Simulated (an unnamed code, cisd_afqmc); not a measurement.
Species: Ga2, charge 0, triplet. Ga2 (SMILES [Ga][Ga], triplet).
B3LYP-D3(BJ)/def2-TZVP minimum from the unnamed code:
```
Ga
Ga 1 2.7391
```
Charge 0, spin multiplicity 3.

Atomisation energy term by term, kcal/mol (programs: unnamed code, cisd_afqmc). Radicals and triplets start from unrestricted determinants; spin-orbit coupling is neglected. Cores are frozen in correlated methods (noble-gas shells, and filled d and f shells in the p block). No relativity. AFQMC/CISD: phaseless, guided by CISD from CCSD amplitudes; bars are statistical, one sigma. Outlying blocks are dropped, and bars are widened where a walk drifts. Over all cases where full CI ran beside it in this data, AFQMC minus full CI had a median of +0.1 mEh and passed +0.4 mEh in a tenth of the cases. CBS(X,Y): correlation extrapolated as X^-3, Hartree-Fock from the larger set (Q,5: extrapolated as (X+1)exp(-9√X)). A bracket is a step between two methods taken in the basis named. For partners of very few electrons the exact lower level stands in for a higher one. The UHF reference of Ga2 ([Ga][Ga], triplet) is spin-contaminated (<S^2> up to 0.03 over the pure value in the sets run).

```
term                                                basis  kcal/mol
-----------------------  --------------------------------  --------
Hartree-Fock                         CBS(cc-pVQZ,cc-pV5Z)     16.98
CCSD correlation                     CBS(cc-pVQZ,cc-pV5Z)     11.00
(T)                                  CBS(cc-pVQZ,cc-pV5Z)      2.41
CCSDT(Q) - CCSD(T)                                cc-pV5Z      0.55
CCSDTQ - CCSDT(Q)                                 cc-pVTZ      0.02
minus zero-point energy  B3LYP-D3(BJ)/def2-TZVP, harmonic     -0.22
sum: D0                                                        30.7
```

The step beyond CCSD(T) by other levels: CCSDTQ in cc-pVDZ 0.60; AFQMC/CISD in cc-pVDZ 0.08 ± 0.09; CCSDT(Q) in cc-pVDZ 0.58; CCSDTQ in cc-pVTZ 0.61; CCSDT(Q) in cc-pVTZ 0.59; CCSDT(Q) in cc-pVQZ 0.57 kcal/mol.
